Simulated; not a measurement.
Polarisability of the beryllium ion Be3+, 1s1, at imaginary frequency. Method: non-relativistic Kohn-Sham, LDA (Slater exchange, Perdew-Wang correlation), spin-unpolarised, spherical densities, point nucleus; without spin polarisation the odd electron is poorly described; computed with a radial shooting solver on a logarithmic mesh with Libxc functionals. Response by self-consistent Sternheimer equations with the Hartree and adiabatic LDA kernel.

| w (hartree) | alpha1(iw) (bohr^3) | alpha2(iw) (bohr^5) |
|---|---|---|
| 0.00266 | 0.02007 | 0.004719 |
| 0.0143 | 0.02007 | 0.004719 |
| 0.0360 | 0.02007 | 0.004719 |
| 0.0697 | 0.02006 | 0.004718 |
| 0.118 | 0.02006 | 0.004718 |
| 0.186 | 0.02005 | 0.004716 |
| 0.280 | 0.02002 | 0.004713 |
| 0.413 | 0.01997 | 0.004706 |
| 0.605 | 0.01987 | 0.004691 |
| 0.892 | 0.01964 | 0.004660 |
| 1.35 | 0.01913 | 0.004587 |
| 2.12 | 0.01791 | 0.004406 |
| 3.59 | 0.01499 | 0.003931 |
| 6.94 | 0.009111 | 0.002755 |
| 17.5 | 0.002540 | 0.0009303 |

Static values: alpha1 = 0.02007 bohr^3 (0.002974 angstrom^3; uncoupled 0.02024), alpha2 = 0.004719 bohr^5, alpha3 = 0.002856 bohr^7. C6 = 0.001916, C8 = 0.002561, triple-dipole C9 = 0.00002840 atomic units. One-pole (London) frequency 4 C6 / (3 alpha1^2) = 6.343 hartree, against 6.747 for minus the highest occupied eigenvalue. The dipole shielding factor is 0.250, as the force sum rule N/Z = 0.250 demands.

The run behind this took 0.05 s on one thread (processor not recorded).
